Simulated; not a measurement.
The mean radii <r> (bohr) of the occupied orbitals of an atom or ion are listed with their occupations. Method: scalar-relativistic Kohn-Sham, TASK exchange with Perdew-Wang LDA correlation, spin-polarised, spherical densities, finite nucleus; meta-GGA in the generalised Kohn-Sham scheme; Fermi nuclear charge, rms radius of each element as measured or else 0.836 A^(1/3) + 0.57 fm; computed with a radial shooting solver on a logarithmic mesh with Libxc functionals.

| orbital | occ. | <r> |
|---|---|---|
| 1s down | 1 | 0.01323 |
| 1s up | 1 | 0.01323 |
| 2s up | 1 | 0.05551 |
| 2s down | 1 | 0.05551 |
| 2p up | 3 | 0.05202 |
| 2p down | 3 | 0.05202 |
| 3s up | 1 | 0.1433 |
| 3s down | 1 | 0.1433 |
| 3p up | 3 | 0.1480 |
| 3p down | 3 | 0.1480 |
| 3d up | 5 | 0.1348 |
| 3d down | 5 | 0.1348 |
| 4s up | 1 | 0.3096 |
| 4s down | 1 | 0.3096 |
| 4p up | 3 | 0.3342 |
| 4p down | 3 | 0.3342 |
| 4d up | 5 | 0.3463 |
| 4d down | 5 | 0.3463 |
| 4f up | 7 | 0.3406 |
| 4f down | 7 | 0.3405 |
| 5s up | 1 | 0.6420 |
| 5s down | 1 | 0.6402 |
| 5p up | 3 | 0.7236 |
| 5p down | 3 | 0.7209 |
| 5d up | 5 | 0.8452 |
| 5d down | 5 | 0.8414 |
| 6s up | 1 | 1.410 |
| 6s down | 1 | 1.423 |
| 6p up | 3 | 1.720 |
| 6p down | 3 | 1.742 |
| 5f up | 5 | 1.291 |
| 6d up | 1 | 2.501 |

Name the element and its charge. Open shells, if any, are filled with parallel spins first.

Answer. Z = 94, plutonium, charge +2: Pu2+ in [Rn] 5f5 6d1. The 1s radius gives Z: for a bare nucleus <r> = (2 gamma + 1)/(2Z) with gamma = sqrt(1 - (Z/c)^2), 0.01306 bohr for Z = 94, and screening makes it slightly larger (0.01323 here). The occupations add up to 92, and the charge is Z minus that.

Cost: the calculation behind this took 0.35 s of wall time on one thread (processor not recorded).
